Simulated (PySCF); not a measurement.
**NMR parameters of AsH2(CF3)**

AsH2(CF3), CH2AsF3.

Cartesian coordinates in Å; atom numbers follow the order of the lines, from 1:
```xyz
7

As    0.4866    0.8643    0.9394
H     1.7304    0.8489    0.0615
H    -0.1884    1.9229    0.0782
C    -0.3522   -0.6302   -0.0980
F    -0.3074   -0.4702   -1.4199
F    -1.6352   -0.7577    0.2493
F     0.2663   -1.7780    0.1895
```

GIAO calculations in PySCF 2.14.0 with density-fitted response routines on the PBE0-D3(BJ)/def2-SVP structure: isolated species, non-relativistic, equivalent atoms averaged; basis pcSseg-1.

Task: Give the isotropic shieldings (ppm) with PBE0, wB97X-D.

Result: 
```json
{"atoms": "As1", "environment": "arsenic bonded to C, 2 H", "PBE0": "1621", "wB97X-D": "1599"}
{"atoms": "F5/F6/F7", "environment": "fluorine bonded to C", "PBE0": "225.7", "wB97X-D": "232.1"}
{"atoms": "C4", "environment": "carbon bonded to As, 3 F", "PBE0": "45.6", "wB97X-D": "46.8"}
{"atoms": "H2/H3", "environment": "hydrogen on an arsenic bonded to C", "PBE0": "27.38", "wB97X-D": "27.49"}
{"atoms": "HOMO–LUMO gap (eV)", "environment": "–", "PBE0": "8.07", "wB97X-D": "11.69"}
```

Task: And the chemical shifts, against references computed in the same way?

Result: 
```csv
atoms,"nucleus, reference",PBE0,wB97X-D
As1,"⁷⁵As, AsH3",289,297
F5/F6/F7,"¹⁹F, CFCl3",-48.4,-45.0
C4,"¹³C, TMS",138.8,137.7
H2/H3,"¹H, TMS",3.88,3.89
```

Task: Which part of the shielding of As1 depends on the functional?

Result: Diamagnetic: PBE0 2875, wB97X-D 2875 ppm; paramagnetic: PBE0 -1253, wB97X-D -1276 ppm. The diamagnetic part, set mainly by inner electrons, hardly moves; the paramagnetic part goes with low-lying magnetically allowed excitations and carries the spread.

Task: What couplings does B3LYP/pcJ-1 (pcSseg-1 on As) give?

Result: ¹J(C4,F5) = -408.4, ²J(F5,F6) = 45.9, ²J(H2,H3) = -12.4, ²J(H2,C4) = -4.0, ³J(H2,F5) = 10.9 Hz (averaged over equivalent pairs; isotopes ¹³C, ¹⁹F, ¹H).

Relativistic effects, spin–orbit coupling among them, are left out; they matter for As and for the light atoms bonded to it. The averaged F atoms aren't alike in the static structure (σ from 214 to 231 ppm); the average presumes fast exchange among these sites. Unscaled 19F shifts against computed CFCl3 carry errors that often reach 10 to 50 ppm.

Timing: 3 timed runs behind this (inputs of 7 atoms) took 5.9 to 16 s of wall time each, on one thread (processor not recorded). For example: PBE0/pcSseg-1 NMR shielding, 5.9 s; wB97X-D/pcSseg-1 NMR shielding, 6.6 s. The times give a sense of scale, and aren't a controlled comparison.
